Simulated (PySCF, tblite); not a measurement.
Isomers of C7H11OP, one GFN2-xTB conformer each. Single-point energies are computed at PBE0/pcSseg-1 (PySCF, gas phase, no added dispersion term), electronic only.

| SMILES | GFN2-xTB relative energy (kJ/mol) |
| --- | --- |
| C=CC1=C(C(C)C)[P@@H]1=O | 172.4 |
| Cc1oc(C(C)C)cp1 | 0.0 |
| CC(C)(C)c1cpco1 | 8.8 |

Conformers: `[CH2:1]=[CH:2][C:3]1=[C:4]([CH:5]([CH3:6])[CH3:7])[P@@H:8]1=[O:9]` with C1–C2–C3–C4 177°, C3–C4–C5–C6 123°; `[CH3:1][c:2]1[o:3][c:4]([CH:5]([CH3:6])[CH3:7])[cH:8][p:9]1` with O3–C4–C5–C6 -115°.

Q: What does PBE0/pcSseg-1 give for the same structures?

A: 
```csv
SMILES,PBE0/pcSseg-1 E (Eh),PBE0/pcSseg-1 (kJ/mol),GFN2-xTB (kJ/mol),point group
Cc1oc(C(C)C)cp1,-689.33725,0.0,0.0,near Cs
CC(C)(C)c1cpco1,-689.33210,13.5,8.8,near Cs
C=CC1=C(C(C)C)[P@@H]1=O,-689.27222,170.7,172.4,C1
```

Both levels put the same isomer lowest; measured from each level's own lowest isomer, the values differ by up to 4.7 kJ/mol (CC(C)(C)c1cpco1: 8.8 against 13.5). As drawn, the lowest has an aromatic ring, which the highest lacks; the highest has a three-membered ring, a P=O bond and a C=C bond outside aromatic rings, which the lowest lacks.

Q: Which frontier levels, dipoles and rotational constants go with these structures?

A: 
| SMILES | HOMO (eV, PBE0/pcSseg-1) | LUMO (eV) | dipole (D) | A, B, C (MHz) |
| --- | --- | --- | --- | --- |
| Cc1oc(C(C)C)cp1 | -6.27 | -0.52 | 1.72 | 2693, 867.9, 766.3 |
| CC(C)(C)c1cpco1 | -6.64 | -0.72 | 1.87 | 2868, 937.2, 835.3 |
| C=CC1=C(C(C)C)[P@@H]1=O | -7.11 | -1.50 | 4.29 | 1744, 968.7, 739.5 |

Q: What happens when harmonic zero-point energies from GFN2-xTB frequencies are added?

A: 
```csv
SMILES,ZPE (kJ/mol),electronic (kJ/mol),with ZPE (kJ/mol)
Cc1oc(C(C)C)cp1,429.6,0.0,0.0
CC(C)(C)c1cpco1,430.8,13.5,14.7
C=CC1=C(C(C)C)[P@@H]1=O,416.1,170.7,157.2
```

The zero-point energies span 14.7 kJ/mol. The order is unchanged.

Q: As an exercise, what shares would exp(−E/RT) give at 2000 K from these electronic energies alone (no entropy, no degeneracies)?

A: RT = 16.629 kJ/mol: Cc1oc(C(C)C)cp1 69.3 %, CC(C)(C)c1cpco1 30.7 %, C=CC1=C(C(C)C)[P@@H]1=O under 0.1 %.

Wall time of the runs with 20 atoms in the input, where recorded: PBE0/pcSseg-1 NMR shielding in PySCF (3 runs), 34 s to 2.3 min each. They ran on one thread of Intel Xeon 6975P-C (where recorded). Each time covers all that its run computed. Some hosts were shared with other jobs.
